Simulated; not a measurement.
Results of a calculation; reference values are marked as such.
Species: Bh3+. Configuration: [Rn] 5f14 6d3 7d1 (not the ground configuration). Code: a radial shooting solver on a logarithmic mesh with Libxc functionals. Model: scalar-relativistic Kohn-Sham, PBE, spin-unpolarised, spherical densities, finite nucleus; Fermi nuclear charge, rms radius 5.97 fm (estimated from 0.836 A^(1/3) + 0.57 fm).

Normalised radial functions P(r) = r R(r), r in bohr:

r              6p
0.001242   0.0065
0.002039   0.0137
0.003322   0.0282
0.005412   0.0562
0.008816   0.1044
0.01448    0.1712
0.02358    0.2113
0.03842    0.1172
0.06259   -0.1605
0.1028    -0.2515
0.1674     0.2411
0.2727     0.2096
0.4443    -0.5569
0.7296     0.2374
1.189      1.0519
1.936      0.5120
3.154      0.0607
5.18       0.0010
8.438      0.0000
13.75      0.0000

6p: eigenvalue -78.155 eV, 4 radial nodes at r = 0.0484, 0.137, 0.308, 0.670 bohr, <r> = 1.31 bohr, 90 % of the charge inside 1.87 bohr.

Cost: the calculation behind this took 0.21 s (wall time) on one thread (processor not recorded).
